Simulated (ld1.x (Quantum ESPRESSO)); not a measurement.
## protactinium (Pa): TM semilocal pseudisation with PBE, scalar-relativistic reference atom.

ld1.x (Quantum ESPRESSO) 7.5 input, shortened:

```
&input
   title='Pa', zed=91., rel=1, dft='PBE', iswitch=3,
   config='[Rn] 5f2 6d1 7s0 7p0'
 /
 &inputp
   pseudotype=1, tm=.true., lloc=2,
   nlcc=.false.
 /
4
7S  1  0   0.00   0.00  3.35  3.35  0.0
7P  2  1   0.00   0.00  4.20  4.20  0.0
5F  4  3   2.00   0.00  0.98  0.98  0.0
6D  3  2   1.00   0.00  2.55  2.55  0.0
 &test
   configts(1)='5f2 6d1 7s0 7p0'
 /
```

Poles of the logarithmic derivatives, all-electron (AE) and pseudo (PS). s: poles at -0.7, 2.2 (AE) and -0.7, 1.5, 3.9 (PS) Ry. p: poles at 0.0, 3.2 (AE) and -0.0, 2.0, 4.9 (PS) Ry. d: poles at -0.9, 1.3, 4.8 (AE) and -0.9, 1.3, 4.6 (PS) Ry. f: poles at -1.1, 0.7, 3.3 (AE) and -1.1, 0.7, 3.3 (PS) Ry. Test radius 4.57 bohr.

* Cutoffs needed: 160 Ry and 200 Ry (the cutoffs (Ry, on a coarse ladder) from which the occupation-weighted sum of valence levels, in a spherical-Bessel basis at the reference potential, stays within 10 and 1 mRy of its value at 400 Ry)
* Ghost test: no extra level below or beside the all-electron valence levels (s, p, f, d tested); the semilocal form is local in each channel, so this says nothing of the separable form that plane-wave codes build from it (spherical-Bessel basis up to 400 Ry, 20 bohr box)
* Largest excitation error: +525 meV (all-electron minus pseudo) for 5f2 6d1 7s2 7p0, out of 7 test configurations

Run time: the calculation behind this took 1.8 s of wall time on one thread (processor not recorded).
